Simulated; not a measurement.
CHAlNO, SMILES `N#[C][Al-][OH]` (charge -1, multiplicity 3).

Cartesian coordinates (Å):
```xyz
5

N      2.5453    -0.4466     0.0125
C      1.4846     0.0330     0.0471
Al    -0.2704     0.9189     0.1093
O     -1.6848    -0.1127     0.3294
H     -2.0748    -0.3925    -0.4983
```
Charge -1, spin multiplicity 3.

**Question.** Give the natural occupations of the active orbitals, the CASSCF energy and the corrected energy for the program with frozen-core SC-NEVPT2@CASSCF(6e,6o)/aug-cc-pVTZ // PBE0-D3(BJ)/def2-TZVPD.

**Answer.** 
| Property | Result |
|---|---|
| natural occupations | 1.94, 1.94, 1.00, 1.00, 0.06, 0.06 |
| CASSCF energy | -409.8813 Ha |
| corrected energy | -410.4397 Ha |
